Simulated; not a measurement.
The numbers below are computed, except where a source is named.
N V, configuration [He] 2s1.

Level of theory: non-relativistic Kohn-Sham, PBE, spin-polarised, spherical densities, point nucleus; open shells are filled with parallel spins first (a radial shooting solver on a logarithmic mesh with Libxc functionals).

Energy parts (eV):
part                     energy
total                 -1314.887
kinetic                1313.374
electron-nucleus      -2803.166
Hartree                 301.741
exchange-correlation   -126.835

Orbitals (lengths in bohr, moments of r in powers of bohr):
| orbital | occ. | eigenvalue (eV) | <r^2> |
|---|---|---|---|
| 1s up | 1 | -480.0520 | 0.07045 |
| 1s down | 1 | -478.6602 | 0.07034 |
| 2s up | 1 | -89.5417 | 1.283 |

The highest occupied level is 2s up at -89.542 eV. The density falls to 0.001 e/bohr^3 at r = 2.14 bohr. The spin density at the nucleus is 8.657 e/bohr^3 (1s 0.100, 2s 8.557), a Fermi contact field of 454 T. Summed over all electrons, <r^2> = 1.424 bohr^2, which gives a Langevin (diamagnetic) susceptibility term of -1.13 x 10^-6 cm^3/mol.

Timing: the run behind this took 0.07 s (wall time) on one thread (processor not recorded).
